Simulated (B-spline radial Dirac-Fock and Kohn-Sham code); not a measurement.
**Magnetic form factor of the 4f shell of Lr⁵⁶⁺**

System: the Lr⁵⁶⁺ ion, [Kr] 4d10 4f1.

Calculated with a radial finite-basis atomic code, using Dirac-Fock orbitals of the configuration average with a finite nucleus. ⟨j_K⟩ is the integral of the 4f radial density with the spherical Bessel function j_K(4πsr), s = sin θ/λ.

Hund's rules give S = 1/2, L = 3, J = 5/2 for 4f1, so g = 0.857, and the dipole approximation is F = ⟨j0⟩ + C₂⟨j2⟩ with C₂ = (2 − g)/g = 1.333.

| s (Å⁻¹) | ⟨j0⟩ | ⟨j2⟩ | ⟨j4⟩ | ⟨j6⟩ | F (dipole) |
| --- | --- | --- | --- | --- | --- |
| 0 | 1.0000 | 0.0000 | 0.0000 | 0.0000 | 1.0000 |
| 0.05 | 0.9987 | 0.0005 | 0.0000 | 0.0000 | 0.9994 |
| 0.1 | 0.9948 | 0.0021 | 0.0000 | 0.0000 | 0.9976 |
| 0.15 | 0.9884 | 0.0046 | 0.0000 | 0.0000 | 0.9946 |
| 0.2 | 0.9794 | 0.0082 | 0.0000 | 0.0000 | 0.9903 |
| 0.25 | 0.9680 | 0.0127 | 0.0001 | 0.0000 | 0.9850 |
| 0.3 | 0.9542 | 0.0181 | 0.0001 | 0.0000 | 0.9784 |
| 0.35 | 0.9382 | 0.0244 | 0.0002 | 0.0000 | 0.9707 |
| 0.4 | 0.9200 | 0.0315 | 0.0004 | 0.0000 | 0.9619 |
| 0.45 | 0.8997 | 0.0393 | 0.0006 | 0.0000 | 0.9521 |
| 0.5 | 0.8776 | 0.0477 | 0.0009 | 0.0000 | 0.9412 |
| 0.6 | 0.8282 | 0.0661 | 0.0019 | 0.0000 | 0.9164 |
| 0.7 | 0.7732 | 0.0861 | 0.0033 | 0.0001 | 0.8881 |
| 0.8 | 0.7139 | 0.1069 | 0.0054 | 0.0002 | 0.8564 |
| 0.9 | 0.6516 | 0.1278 | 0.0082 | 0.0003 | 0.8220 |
| 1 | 0.5878 | 0.1480 | 0.0118 | 0.0006 | 0.7852 |
| 1.1 | 0.5237 | 0.1671 | 0.0162 | 0.0010 | 0.7465 |
| 1.2 | 0.4606 | 0.1843 | 0.0214 | 0.0015 | 0.7063 |
| 1.4 | 0.3411 | 0.2119 | 0.0340 | 0.0033 | 0.6237 |
| 1.6 | 0.2357 | 0.2287 | 0.0488 | 0.0061 | 0.5407 |

Radial moments of the shell: ⟨r²⟩ = 0.07055, ⟨r⁴⟩ = 0.007748, ⟨r⁶⟩ = 0.001225 in powers of bohr.
